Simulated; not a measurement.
FeC4⁺, relaxed as a doublet with UKS PBE-D4/def2-SVP, starting from the GFN2-xTB geometry. Force threshold 0.02 eV/Å.

The charge 1 doublet is spin-contaminated (final ⟨S²⟩ up to 2.60, 0.75 for a pure state). The relaxation made no stability test and no search for a lower SCF solution. No other spin state of charge 1 was run. Another isomer (doublet) lies 5.14 eV lower at PBE0-D4/def2-TZVP; other spin states weren't run for this one.

Start:

```
atom   x (Å)   y (Å)   z (Å)
 Fe1  -0.260   0.288  -0.221
  C2   2.444   0.589  -1.714
  C3  -1.406  -0.464   1.126
  C4   1.451   0.426  -1.085
  C5  -2.229  -0.838   1.894
```

Estimate the energy that the relaxation releases and the steps that it takes.

1.17 eV, in 16 steps; 36 s on 4 threads of Intel Xeon on a shared host. No frequencies were taken in this run, so the end may be a saddle point.

Does the start keep its bonding and symmetry?

By distances, no bond broke or formed. The bond that changes most is Fe1–C4, from 1.92 to 1.71 Å (atoms count from 1). Point group C2v at the start, Cs at the end, both within 0.05 Å.

Predict the relaxed structure.


```xyz
5

Fe   -0.664    0.748   -0.566
C     2.247    0.178   -1.156
C    -0.971   -0.335    0.792
C     0.977    0.358   -0.820
C    -1.588   -0.949    1.751
```
Bond lengths: 2 × C–Fe 1.71 to 1.76 Å; 2 × C–C 1.30 to 1.33 Å.
